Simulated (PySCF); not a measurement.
PySCF input (M06-2X/def2-TZVPD):

```python
from pyscf import gto, scf, dft

mol = gto.M(
    atom='''
    C    -1.70247716    0.40861166    0.05612660
    C    -1.14551551   -0.58957546    0.75642688
    C     0.37163249   -0.79889547    0.57771698
    C     1.10020115    0.10325037   -0.34161312
    N     1.54147121    0.87314363   -1.08420951
    H    -2.77364825    0.60733457    0.13996225
    H    -1.17850729    1.09109328   -0.63303167
    H     0.55616880   -1.82331349    0.23617418
    H     0.86264248   -0.72746638    1.55441779
    ''',
    basis='def2-tzvpd',
    charge=-1,
    spin=0,
    verbose=4,
)

mf = dft.RKS(mol, xc='m062x').density_fit(auxbasis='def2-universal-jkfit')
mf.grids.level = 4
mf.conv_tol = 1e-9
mf.max_cycle = 100
mf.max_memory = 1500
mf.kernel()
if not mf.converged:
    mf = mf.newton()
    mf.kernel(mf.make_rdm1())
mf.analyze()
```

End of the output:

```
Extra cycle  E= -209.500422839148  delta_E= -6.65e-11  |g|= 1.39e-05  |ddm|= 0.000165
converged SCF energy = -209.500422839148
**** SCF Summaries ****
Total Energy =                        -209.500422839148058
Nuclear Repulsion Energy =             133.846065403161134
One-electron Energy =                 -553.228733823717675
Two-electron Energy =                  209.882245581408512
Two-electron Coulomb Energy =          239.976703251841798
DFT Exchange-Correlation Energy =      -30.094457670433279
HOMO-LUMO gap [eV] =                     5.201609228657801
**** MO energy ****
MO #1   energy= -14.5823751864488  occ= 2
MO #2   energy= -10.4099743569256  occ= 2
MO #3   energy= -10.3966925552081  occ= 2
MO #4   energy= -10.3176988210071  occ= 2
MO #5   energy= -10.3105010519244  occ= 2
MO #6   energy= -0.847653022403122 occ= 2
MO #7   energy= -0.698869994750503 occ= 2
MO #8   energy= -0.597783563801542 occ= 2
MO #9   energy= -0.426186342773377 occ= 2
MO #10  energy= -0.381324058429989 occ= 2
MO #11  energy= -0.347724280132809 occ= 2
MO #12  energy= -0.311685508277072 occ= 2
MO #13  energy= -0.282521628963393 occ= 2
MO #14  energy= -0.24365867776197  occ= 2
MO #15  energy= -0.230901396631633 occ= 2
MO #16  energy= -0.211679554770722 occ= 2
MO #17  energy= -0.10505765541452  occ= 2
MO #18  energy= -0.0409693870484844 occ= 2
MO #19  energy= 0.150186227914851  occ= 0
MO #20  energy= 0.173062362269542  occ= 0
MO #21  energy= 0.186613759435567  occ= 0
MO #22  energy= 0.204936506412119  occ= 0
MO #23  energy= 0.217476749017269  occ= 0
MO #24  energy= 0.239099830496958  occ= 0
MO #25  energy= 0.240417049303759  occ= 0
MO #26  energy= 0.248813534274151  occ= 0
MO #27  energy= 0.25526837332411   occ= 0
MO #28  energy= 0.259026620040903  occ= 0
MO #29  energy= 0.28948094651798   occ= 0
MO #30  energy= 0.307575766575984  occ= 0
MO #31  energy= 0.316003521273317  occ= 0
MO #32  energy= 0.33116146330046   occ= 0
MO #33  energy= 0.336902787265236  occ= 0
MO #34  energy= 0.336995727828986  occ= 0
MO #35  energy= 0.345396417987155  occ= 0
MO #36  energy= 0.3481548571454    occ= 0
MO #37  energy= 0.382766653882949  occ= 0
MO #38  energy= 0.386916935931995  occ= 0
MO #39  energy= 0.392715796325087  occ= 0
MO #40  energy= 0.400994410606096  occ= 0
MO #41  energy= 0.41013527388039   occ= 0
MO #42  energy= 0.417280863040491  occ= 0
MO #43  energy= 0.432674063138628  occ= 0
MO #44  energy= 0.436304424838096  occ= 0
MO #45  energy= 0.442139544110162  occ= 0
MO #46  energy= 0.451965867534057  occ= 0
MO #47  energy= 0.462517173413134  occ= 0
MO #48  energy= 0.466873560673046  occ= 0
MO #49  energy= 0.48318871898453   occ= 0
MO #50  energy= 0.485339884882904  occ= 0
MO #51  energy= 0.491123050945225  occ= 0
MO #52  energy= 0.504021879638566  occ= 0
MO #53  energy= 0.511495354170389  occ= 0
MO #54  energy= 0.534264570086715  occ= 0
MO #55  energy= 0.535753292614676  occ= 0
MO #56  energy= 0.542968635073396  occ= 0
MO #57  energy= 0.551075182177472  occ= 0
MO #58  energy= 0.567688490364114  occ= 0
MO #59  energy= 0.581751784861315  occ= 0
MO #60  energy= 0.598913851733204  occ= 0
MO #61  energy= 0.615380183241196  occ= 0
MO #62  energy= 0.621285719937168  occ= 0
MO #63  energy= 0.625163781700122  occ= 0
MO #64  energy= 0.63189428775062   occ= 0
MO #65  energy= 0.642462839530755  occ= 0
MO #66  energy= 0.65624999337946   occ= 0
MO #67  energy= 0.667676976548773  occ= 0
MO #68  energy= 0.689553975132534  occ= 0
MO #69  energy= 0.696953585591514  occ= 0
MO #70  energy= 0.708259029204658  occ= 0
MO #71  energy= 0.721985754484528  occ= 0
MO #72  energy= 0.724971041946675  occ= 0
MO #73  energy= 0.737946099766401  occ= 0
MO #74  energy= 0.753856912545866  occ= 0
MO #75  energy= 0.756764528533744  occ= 0
MO #76  energy= 0.784609951642398  occ= 0
MO #77  energy= 0.789418418027388  occ= 0
MO #78  energy= 0.791830295949045  occ= 0
MO #79  energy= 0.805599115304714  occ= 0
MO #80  energy= 0.828631917629099  occ= 0
MO #81  energy= 0.830519525647634  occ= 0
MO #82  energy= 0.861293915872881  occ= 0
MO #83  energy= 0.87368503158271   occ= 0
MO #84  energy= 0.884367805118021  occ= 0
MO #85  energy= 0.884631560902475  occ= 0
MO #86  energy= 0.90798025392969   occ= 0
MO #87  energy= 0.921699772966474  occ= 0
MO #88  energy= 0.930300971052718  occ= 0
MO #89  energy= 0.95007098366485   occ= 0
MO #90  energy= 0.96660686533944   occ= 0
MO #91  energy= 0.978869624692878  occ= 0
MO #92  energy= 1.04976159654892   occ= 0
MO #93  energy= 1.05591220253388   occ= 0
MO #94  energy= 1.06994821999092   occ= 0
MO #95  energy= 1.09346391591158   occ= 0
MO #96  energy= 1.1028703513025    occ= 0
MO #97  energy= 1.12379427323221   occ= 0
MO #98  energy= 1.15689500933452   occ= 0
MO #99  energy= 1.17739139655279   occ= 0
MO #100 energy= 1.17763319999331   occ= 0
MO #101 energy= 1.20071527116523   occ= 0
MO #102 energy= 1.29400226492933   occ= 0
MO #103 energy= 1.32142613458789   occ= 0
MO #104 energy= 1.33919764377374   occ= 0
MO #105 energy= 1.41168180887029   occ= 0
MO #106 energy= 1.41228256337803   occ= 0
MO #107 energy= 1.42903077988953   occ= 0
[...]
```
